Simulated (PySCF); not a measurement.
Screening by computed properties: pick the candidate that meets the target.

All species are isolated and taken at one optimised geometry, non-relativistic unless stated. Electronic properties by PySCF.

Dipoles, sizes and rotational constants follow the conformer. The torsions of the flexible species, by atom-mapped SMILES:
- `[CH:1]#[C:2][C@@H:3]([CH2:4][OH:5])[C:6]([F:7])([F:8])[F:9]`: C2–C3–C4–O5 -66°, C2–C3–C6–F7 -62°, H–O5–C4–C3 61°
- `[H]/[N:1]=[CH:2]\[c:3]1[cH:4][cH:5][nH:6][n:7]1`: N1–C2–C3–C4 180°
- `[CH2:1]=[CH:2]/[CH:3]=[CH:4]\[CH2:5][C:6]([F:7])([F:8])[F:9]`: C1–C2–C3–C4 178°, C3–C4–C5–C6 118°, C4–C5–C6–F7 180°
- `[CH2:1]=[C:2]([CH2:3][CH3:4])[O:5][SiH2:6][OH:7]`: C1–C2–C3–C4 -111°, C1–C2–O5–Si6 -1°, C2–O5–Si6–O7 58°, H–O7–Si6–O5 49°

The conformers of `FC1=C[C@@H](C(F)F)CC1` aren't listed.

(1) Wanted: electronic spatial extent ⟨r²⟩ about the centre of nuclear charge below 1000 bohr² (CAM-B3LYP/def2-SVPD) and lowest singlet excitation below 5 eV (TDDFT CAM-B3LYP/def2-SVPD), at GFN2-xTB geometries. Which candidate meets both?
A. `[H]/N=C\c1cc[nH]n1`
B. `C#C[C@@H](CO)C(F)(F)F`
C. `n1c(F)nncc1C#C`
D. `O(C(=C)CC)[SiH2]O`
E. `FC(F)(F)C/C=C\C=C`

(2) Wanted: static isotropic polarisability above 79 au (CAM-B3LYP/def2-SVPD) and HOMO–LUMO gap below 8.5 eV (CAM-B3LYP/def2-SVPD), at GFN2-xTB geometries. Which candidate meets both?
A. `C#Cc1cnnc(F)n1`
B. `FC1=C[C@@H](C(F)F)CC1`
C. `OC[C@@H](C(F)(F)F)C#C`
D. `[H]/N=C\c1cc[nH]n1`
E. `C(/CC(F)(F)F)=C/C=C`

Answers

(1) A. Computed values:
```csv
species,electronic spatial extent ⟨r²⟩ about the centre of nuclear charge,lowest singlet excitation
[H]/N=C\c1cc[nH]n1,695 bohr²,4.72 eV
n1c(F)nncc1C#C,1098 bohr²,3.13 eV
C#C[C@@H](CO)C(F)(F)F,1155 bohr²,6.61 eV
O(C(=C)CC)[SiH2]O,1170 bohr²,6.37 eV
FC(F)(F)C/C=C\C=C,1557 bohr²,5.86 eV
```

(2) E. Computed values:
```
              species  static isotropic polarisability  HOMO–LUMO gap
OC[C@@H](C(F)(F)F)C#C                          64.1 au       10.82 eV
   [H]/N=C\c1cc[nH]n1                          66.5 au        8.81 eV
FC1=C[C@@H](C(F)F)CC1                          68.6 au        9.92 eV
       C#Cc1cnnc(F)n1                          77.8 au        7.05 eV
  C(/CC(F)(F)F)=C/C=C                          80.5 au        8.21 eV
```

Run times: 6 timed runs behind this (TDDFT CAM-B3LYP/def2-SVPD; inputs of 11 to 17 atoms) took 19 to 81 s of wall time each (median 64 s), on one thread of various AMD EPYC, Arm Neoverse and Intel Xeon processors (where recorded). Some hosts were shared with other jobs.
